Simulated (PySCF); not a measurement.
C2H4F, charge +1, multiplicity 1. Atoms are numbered in the order given.

```xyz
7

C      0.1799     1.1598     0.0000
C     -0.4308    -0.1212     0.0000
F      0.2488    -1.1693     0.0000
H     -0.2442     1.7184    -0.8570
H     -0.2442     1.7184     0.8570
H      1.2675     1.1464     0.0000
H     -1.5130    -0.2911     0.0000
```
Charge +1, spin multiplicity 1.

Geometry optimised at PBE0-D3(BJ)/def2-TZVP. The spin state was assumed, not searched. The isomer is the one that the SMILES or the coordinates give; other isomers of the formula were not compared.

The numbers are results of PBE/def2-TZVPD in PySCF, not measurements.

Atomic charges (e):

| atom | IAO | meta-Löwdin |
|---|---|---|
| C1 | -0.47 | -0.37 |
| C2 | 0.48 | ___ |
| F3 | -0.03 | -0.01 |
| H4 | 0.28 | ___ |
| H5 | 0.28 | ___ |
| H6 | 0.24 | ___ |
| H7 | 0.24 | ___ |

Some entries are withheld; supply them. (An estimate is asked for; the answer gives what the named calculation found.)


- C2, meta-Löwdin: 0.50
- H4, meta-Löwdin: 0.24
- H5, meta-Löwdin: 0.24
- H6, meta-Löwdin: 0.20
- H7, meta-Löwdin: 0.20
